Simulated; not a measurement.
Born–Oppenheimer molecular dynamics of ClF$_{2}$HSi (5 atoms, charge 0, multiplicity 1). It starts at the highest image of a converged band. Of that band: Neighbouring images differ by up to 1.7 eV, so the band resolves the path poorly. A vibrational analysis at the climbing image gives one clearly imaginary mode, 983i cm⁻¹: a first-order saddle point.

All numbers below come from an electronic-structure code, RKS PBE0-D4/6-31G*.

```yaml
ensemble: NVE (velocity Verlet)
time_step: 0.5 fs
steps_asked: 200
starting_velocities_drawn_for: 100 K
seed: 10860
```

Frames 0.5 fs apart, positions in Å, forces in eV/Å.

Velocities at 15 fs (Å/ps):

```
Si -1.57 -2.43 0.19
H 29.10 0.21 -3.54
Cl 1.13 0.22 0.70
F -0.60 0.28 -1.88
F -0.73 2.90 0.48
```

```xyz
5
Properties=species:S:1:pos:R:3:forces:R:3 time_fs=15 energy_less_start_eV=-0.035 T=189
Si -0.359 0.003 0.321 -1.33 -0.58 -0.07
H 1.025 0.026 1.395 0.34 -0.03 0.02
Cl 2.175 0.003 0.544 0.65 0.01 0.06
F -0.612 1.253 -0.636 0.10 0.25 -0.24
F -0.626 -1.265 -0.646 0.23 0.34 0.23
5
Properties=species:S:1:pos:R:3:forces:R:3 time_fs=15.5 energy_less_start_eV=-0.042 T=210
Si -0.360 0.002 0.321 -1.40 -0.48 -0.04
H 1.040 0.026 1.393 0.33 -0.03 0.06
Cl 2.176 0.003 0.544 0.73 0.01 0.04
F -0.612 1.253 -0.637 0.11 0.22 -0.23
F -0.626 -1.263 -0.646 0.22 0.27 0.17
5
Properties=species:S:1:pos:R:3:forces:R:3 time_fs=16 energy_less_start_eV=-0.050 T=230
Si -0.361 0.001 0.322 -1.47 -0.37 0.00
H 1.056 0.026 1.391 0.31 -0.02 0.11
Cl 2.176 0.003 0.545 0.82 0.01 0.00
F -0.613 1.253 -0.638 0.12 0.18 -0.22
F -0.626 -1.262 -0.646 0.21 0.20 0.10
5
Properties=species:S:1:pos:R:3:forces:R:3 time_fs=16.5 energy_less_start_eV=-0.058 T=250
Si -0.362 -0.001 0.322 -1.53 -0.26 0.04
H 1.073 0.026 1.390 0.28 -0.02 0.17
Cl 2.177 0.003 0.545 0.92 0.01 -0.04
F -0.613 1.253 -0.639 0.13 0.15 -0.20
F -0.627 -1.260 -0.645 0.20 0.12 0.03
5
Properties=species:S:1:pos:R:3:forces:R:3 time_fs=17 energy_less_start_eV=-0.066 T=269
Si -0.364 -0.002 0.322 -1.59 -0.15 0.09
H 1.090 0.026 1.389 0.24 -0.02 0.25
Cl 2.178 0.003 0.545 1.02 0.01 -0.10
F -0.613 1.254 -0.640 0.14 0.12 -0.19
F -0.627 -1.259 -0.645 0.19 0.04 -0.05
5
Properties=species:S:1:pos:R:3:forces:R:3 time_fs=17.5 energy_less_start_eV=-0.073 T=287
Si -0.365 -0.003 0.322 -1.64 -0.04 0.13
H 1.107 0.026 1.389 0.18 -0.02 0.33
Cl 2.179 0.004 0.546 1.14 0.01 -0.17
F -0.613 1.254 -0.641 0.15 0.08 -0.17
F -0.627 -1.257 -0.645 0.17 -0.04 -0.12
5
Properties=species:S:1:pos:R:3:forces:R:3 time_fs=18 energy_less_start_eV=-0.079 T=303
Si -0.366 -0.004 0.322 -1.69 0.07 0.17
H 1.126 0.025 1.389 0.11 -0.01 0.43
Cl 2.179 0.004 0.546 1.27 0.01 -0.25
F -0.614 1.254 -0.642 0.16 0.05 -0.16
F -0.627 -1.256 -0.644 0.16 -0.12 -0.20
5
Properties=species:S:1:pos:R:3:forces:R:3 time_fs=18.5 energy_less_start_eV=-0.085 T=318
Si -0.368 -0.006 0.322 -1.72 0.19 0.22
H 1.144 0.025 1.391 0.03 -0.01 0.53
Cl 2.180 0.004 0.546 1.39 0.00 -0.34
F -0.614 1.254 -0.643 0.16 0.02 -0.14
F -0.628 -1.254 -0.644 0.14 -0.20 -0.27
5
Properties=species:S:1:pos:R:3:forces:R:3 time_fs=19 energy_less_start_eV=-0.090 T=332
Si -0.370 -0.007 0.322 -1.74 0.30 0.27
H 1.163 0.025 1.394 -0.06 0.00 0.64
Cl 2.182 0.004 0.547 1.51 0.00 -0.43
F -0.614 1.255 -0.644 0.17 -0.01 -0.13
F -0.628 -1.252 -0.644 0.12 -0.28 -0.34
5
Properties=species:S:1:pos:R:3:forces:R:3 time_fs=19.5 energy_less_start_eV=-0.095 T=346
Si -0.372 -0.009 0.322 -1.75 0.41 0.31
H 1.181 0.025 1.398 -0.14 0.00 0.73
Cl 2.183 0.004 0.547 1.62 0.00 -0.52
F -0.614 1.255 -0.645 0.17 -0.04 -0.11
F -0.628 -1.251 -0.644 0.11 -0.36 -0.41
5
Properties=species:S:1:pos:R:3:forces:R:3 time_fs=20 energy_less_start_eV=-0.101 T=361
Si -0.374 -0.010 0.323 -1.75 0.51 0.36
H 1.199 0.025 1.404 -0.22 0.00 0.82
Cl 2.184 0.004 0.547 1.70 0.00 -0.60
F -0.614 1.255 -0.647 0.18 -0.08 -0.09
F -0.628 -1.250 -0.644 0.09 -0.44 -0.48
5
Properties=species:S:1:pos:R:3:forces:R:3 time_fs=20.5 energy_less_start_eV=-0.109 T=381
Si -0.376 -0.011 0.323 -1.73 0.62 0.40
H 1.216 0.024 1.412 -0.27 0.01 0.88
Cl 2.186 0.004 0.547 1.75 0.00 -0.66
F -0.614 1.255 -0.648 0.18 -0.11 -0.07
F -0.628 -1.248 -0.644 0.07 -0.51 -0.54
```

Of the whole run (100 fs, mean temperature of the second half 1680 K): The conserved energy stayed within 0.075 meV per atom of its start (net change 0.019 meV per atom), so the integration is sound. The kinetic energy rose, since the run started high on the potential surface and went downhill. It ends in pieces (ClH + F2Si), so much of that is their flight and rotation, not heat. A run of 0.1 ps of so small a system gives no equilibrium averages. The orbitals stay closed-shell, which can raise the energy where a bond breaks towards radicals; this wasn't checked here.

Run time: 7.8 min on 1 thread of Arm Neoverse V1, with other jobs on the host, peak memory 0.13 GiB.
